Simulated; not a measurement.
Gd III, 62 electrons, occupied as [Xe] 4f7 5d1.

Method: scalar-relativistic Kohn-Sham, PBE, spin-unpolarised, spherical densities, point nucleus; computed with a radial shooting solver on a logarithmic mesh with Libxc functionals.

Energy parts (hartree):
total: -11270.4310
kinetic: 12103.2821
electron-nucleus: -27462.1876
Hartree: 4336.6812
exchange-correlation: -248.2066

Orbitals (lengths in bohr, moments of r in powers of bohr; <r^-3> diverges for s and p1/2):
orbital	occ.	eigenvalue (hartree)	<r^-3>
1s	2	-1841.834	-
2s	2	-304.5337	-
2p	6	-271.0392	11430
3s	2	-67.90681	-
3p	6	-57.53232	2397
3d	10	-43.84487	323.3
4s	2	-14.08317	-
4p	6	-10.66389	534.9
4d	10	-5.93516	60.35
4f	7	-0.82557	8.111
5s	2	-2.33421	-
5p	6	-1.50610	73.38
5d	1	-0.55777	3.835

The highest occupied level is 5d at -15.178 eV. The density falls to 0.001 e/bohr^3 at r = 3.70 bohr. Summed over all electrons, <r^2> = 42.60 bohr^2, which gives a Langevin (diamagnetic) susceptibility term of -33.7 x 10^-6 cm^3/mol. For comparison, the ionisation energy in NIST's Atomic Spectra Database is 20.54 eV (semi-empirical). In exact Kohn-Sham theory the highest level is minus the ionisation energy, but local and semilocal functionals leave it too shallow, through self-interaction and a potential that decays too fast; potentials with the right tail come closer.

Beside tabulated values, note that spin-unpolarised runs miss the spin-polarisation part of the exchange energy of open shells.

Timing: the calculation behind this took 0.16 s of wall time on one thread (processor not recorded).
